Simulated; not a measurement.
CH8B2O⁺, that is diborane mono OMe with one electron fewer. Charge 1, multiplicity 2. Geometry r2SCAN-D4/def2-SVP, that of the neutral singlet; atoms count from 1.

| atom | x (Å) | y (Å) | z (Å) |
| --- | --- | --- | --- |
| B1 | 0.1604 | 0.4732 | -0.9403 |
| O2 | 0.5074 | 1.2480 | 0.1223 |
| C3 | 0.3750 | 0.8116 | 1.4585 |
| H4 | 0.3068 | 0.9244 | -2.0473 |
| H5 | 0.7161 | -0.8147 | -0.9047 |
| B6 | -0.5102 | -1.2000 | -0.7923 |
| H7 | -0.6757 | -1.6985 | 0.2908 |
| H8 | -0.7777 | -1.7793 | -1.8121 |
| H9 | -1.1299 | -0.0694 | -0.8443 |
| H10 | -0.6742 | 0.5667 | 1.6997 |
| H11 | 0.9901 | -0.0849 | 1.6511 |
| H12 | 0.7120 | 1.6230 | 2.1185 |

Question: Estimate the Mulliken populations from the PBE0/def2-TZVP orbitals of the program.

Answer: 
```csv
atom,charge (e),spin (α − β)
B1,-0.08,-0.07
O2,0.09,0.67
C3,-0.25,0.01
H4,0.12,0.00
H5,0.23,0.05
B6,-0.31,0.10
H7,0.09,0.00
H8,0.12,0.00
H9,0.24,0.07
H10,0.26,0.10
H11,0.25,0.08
H12,0.23,0.00
```
Mulliken values depend strongly on the basis.

Question: Where does the spin sit?

Answer: Summed by element: B 0.02, O 0.67, C 0.01, H 0.30, of 1 unpaired in all. Largest on single atoms: O2 0.67, H10 0.10, B6 0.10.

Question: And the Mayer bond orders between heavy atoms (over 0.3)?

Answer: B1–O2 1.03 (1.36 Å); B1–B6 0.65 (1.81 Å); O2–C3 1.00 (1.41 Å).
